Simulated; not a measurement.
Task: Method: scalar-relativistic Kohn-Sham, PBE, spin-polarised, spherical densities, finite nucleus; Fermi nuclear charge, rms radius of each element as measured or else 0.836 A^(1/3) + 0.57 fm; computed with a radial shooting solver on a logarithmic mesh with Libxc functionals. Response by self-consistent Sternheimer equations with the Hartree and adiabatic LDA kernel, the relativistic mass of each level held fixed and spin-orbit coupling left out. Estimate the static dipole polarisabilities of Ar8+ ([Ne]) and S6+ ([Ne]) and the C6 coefficients of the three pairs.

Result: alpha = 0.03816 and 0.07477 bohr^3; C6 = 0.01413 (Ar8+-Ar8+), 0.02286 (Ar8+-S6+), 0.03799 (S6+-S6+) hartree bohr^6.

Cost: of two timed runs behind this, the shorter took 0.51 s of wall time and the longer 0.52 s, on one thread (processor not recorded).
